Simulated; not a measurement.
An input meant for GeH4 (charge 0, singlet).

```yaml
crystal:
  periodic: [false, false, false]
  atoms:
    - {symbol: Ge, position_ang: [0.000013, 0.000019, -0.000029]}
    - {symbol: H, position_ang: [0.011338, -0.019100, 1.535429]}
    - {symbol: H, position_ang: [1.444099, 0.011111, -0.522284]}
    - {symbol: H, position_ang: [-0.731835, 1.257684, -0.490851]}
    - {symbol: H, position_ang: [0.050013, 0.050019, 0.299971]}
basis:
  gaussian: {orbitals: cc-pVDZ, fitting: {mean_field: def2-universal-jkfit}}
hamiltonian: {xc: {name: wB97M-V}, pseudopotentials: {relativity: scalar}}
scf: {omitted_lower_state_checks: [starts]}
```

```sh
$ dft run in.yaml --threads 4 --pin off --events-out ev --progress --plain --max-ram 3916MiB
```

Output, abridged:

```
Functional definition: wB97M-V
338 factors; integrals over basis functions are off by at most 3.6e-1 eV
338 factors; integrals over basis functions are off by at most 4.7e-7 eV
mean field evaluation 1: about -56772.1846 eV, gradient 1.7e1 eV
mean field evaluation 2: about -56772.5773 eV, gradient 7.1e0 eV
mean field evaluation 4: about -56772.6440 eV, gradient 2.4e-1 eV
mean field evaluation 8: about -56772.6729 eV, gradient 9.9e-3 eV
mean field -56772.67293585 eV, -2086.3572484927 hartree, gradient 4.0e-5 eV, S^2 0.000000; 0 other end points of the search recorded, 0 dependent functions left out
reference -56772.67296865 eV, -2086.3572496979 hartree; 18, 18 occupied and 29, 29 virtual orbitals, 338 factors
Total energy: -56772.67296865 eV, -2086.3572496979 hartree
Relativity: scalar
Checks for a lower state left out: starts
```

In this input one atom was put on top of another. Self-consistency was reached. The result belongs to that input, not to the species as meant.

The calculation behind this (5 atoms in its input) took 0.95 s of wall time on 4 threads of Intel Xeon at 2.6 GHz. The host was shared, and the program was a development build.
